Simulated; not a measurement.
Values are calculated unless marked as measured or tabulated.
Q: Isoelectronic series with 5 electrons, each ion in its NIST ground configuration. Code: a radial shooting solver on a logarithmic mesh with Libxc functionals. Model: scalar-relativistic Kohn-Sham, r2SCAN, spin-polarised, spherical densities, finite nucleus; open shells are filled with parallel spins first (spin-orbit coupling, left out, can overturn this in heavy ions); meta-GGA in the generalised Kohn-Sham scheme; Fermi nuclear charge, rms radius of each element as measured or else 0.836 A^(1/3) + 0.57 fm. Total energies (hartree) and mean radii <r> (bohr) (* marks an orbital that is empty in some or all of the ions):

ion,configuration,E (hartree),2p down*,2p up,2s down
Ir72+,[He] 2s2 2p1,-8719.5179,0.06321,0.06309,0.07099
At80+,[He] 2s2 2p1,-10897.5841,0.05629,0.05621,0.06221
Np88+,[He] 2s2 2p1,-13431.6087,0.05054,0.05047,0.05471
Md96+,[He] 2s2 2p1,-16391.7309,0.04565,0.04560,0.04814

Estimate the row of Mt104+ ([He] 2s2 2p1).

A: E (hartree) -19879.5351; 2p down* 0.04144; 2p up 0.04140; 2s down 0.04225.

Cost: 5 timed runs behind this took 0.08 to 0.09 s of wall time each (median 0.08 s), on one thread (processor not recorded).
